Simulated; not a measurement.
Reactions of CH₇NSSi (`C[SiH](N)S`).

Gas-phase electronic energies from the program, PBE0-D4/def2-TZVP geometries. CCSD(T)/CBS is the MP2 limit (def2-TZVPP, def2-QZVPP) plus CCSD(T) − MP2 in def2-TZVPP, frozen cores. This one scheme is used for every species, atoms too. No spin–orbit coupling; open shells (•) take unrestricted orbitals. Spin–orbit coupling would lower the free atoms: a little for C, S, Si. For Se outer-core shells are correlated without core-valence functions, so the limit isn't a true one: a few kJ/mol of doubt a bond, and 10 to 20 or more in all where bonds break to atoms. Scalar relativity is left out up to krypton. One conformer a species, not always the lowest.

Order these by ΔE at CCSD(T)/CBS, lowest first. (An estimate is asked.)
A. `C[SiH](N)S` → `[SH]`• + `C[SiH]N`•
B. `C[SiH](N)S` + H–F → `N[SiH](F)S` + CH₄
C. `C[SiH](N)S` → CH₃NH₂ + `[SiH]S`
D. `C[SiH](N)S` + H₂Se → `C[SiH](S)[SeH]` + NH₃
E. `C[SiH](N)S` + H₂O → `C[SiH](N)O` + H₂S
F. `C[SiH](N)S` → `NS` + `C[SiH]`
G. `C[SiH](N)S` + NH₃ → `N[SiH](N)S` + CH₄
H. `C[SiH](N)S` → C• + 7 H• + N• + S• + Si•

B (-155.5 kJ/mol), G (-69.2 kJ/mol), E (-39.5 kJ/mol), D (-13.8 kJ/mol), C (+308.5 kJ/mol), A (+402.1 kJ/mol), F (+458.8 kJ/mol), H (+3811.2 kJ/mol).

Largest T1 diagnostic: 0.016, for `[SiH]S`.

Wall times of runs on species here (2 to 11 atoms): PBE0-D4/def2-TZVPP single point (17 runs), 0.15 to 5.5 s each; MP2/def2-QZVPP single point (6 runs), 4.9 to 29 s each. They ran on 2 to 4 threads of various AMD EPYC and Arm Neoverse processors (where recorded). Some hosts were shared, so the times are rough. The program was a development build.
